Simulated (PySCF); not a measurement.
EsH: one state, many levels of theory

State: quintet, about 11.0 electrons in the 5f shell (Mulliken), real f orbitals that mix terms. Set-up: basis Es cc-pVDZ-X2C, H cc-pVDZ-DK; spin-free X2C with a Gaussian nucleus; PySCF 2.14. De refers to Es (5f11 7s2) + H in their high-spin ground configurations, without counterpoise correction. The functionals are run spin-unrestricted. A positive dipole means Es(−)H(+).

| Level | Re (Å) | ωe (cm⁻¹) | De (eV) | μ (D) | CPU s a point (SCF and correlation, without the integrals) |
| --- | --- | --- | --- | --- | --- |
| UHF | 2.158 | 1205 | n/a | -3.32 | 2.7 |
| UHF-MP2 | 2.041 | 1262 | n/a | n/a | 4.9 |
| UHF-SCS-MP2 | 2.066 | 1250 | n/a | n/a | n/a |
| PBE | 2.069 | 1188 | 1.38 | -2.65 | 5.2 |
| revPBE | 2.080 | 1175 | 1.39 | -2.74 | 3.5 |
| r²SCAN | 2.062 | 1235 | 1.59 | -2.92 | 7 |
| M06-L | 2.110 | 1172 | 1.20 | -3.18 | 7.5 |
| PBE0 | 2.077 | 1214 | 1.36 | -2.95 | 9.3 |

Task: What does a quarter of exact exchange do here, going from PBE to PBE0?

Result: PBE0 less PBE: +0.8 pm in Re, +2.2 % in ωe, -0.02 eV in De. Exact exchange removes part of the self-interaction that spreads semilocal densities, and in most molecules shortens and stiffens the bond and lowers De; here Re goes the other way.

Task: What does the step from GGA to meta-GGA do here, going from PBE to r²SCAN?

Result: r²SCAN less PBE: -0.7 pm in Re, +4.0 % in ωe, +0.21 eV in De. 

Task: What does second-order correlation do here, going from UHF to UHF-MP2?

Result: UHF-MP2 less UHF: -11.7 pm in Re, +4.7 % in ωe. Correlation nearly always deepens the well. The bond shortens, as in weak, metallic or heavy-atom bonds, where dispersion and the correlation of outer-core electrons pull the atoms together.

Correlated steps freeze 34 core orbitals. Spin–orbit coupling is left out, which matters for elements this heavy, above all for dissociation energies. With d or f electrons several states lie close, and the lowest PBE0 determinant need not be the measured ground state.

The whole job (state search and all levels along the bond) took about 19 min on 2 threads of Arm Neoverse V1 (shared host), peak memory 4.1 GiB.
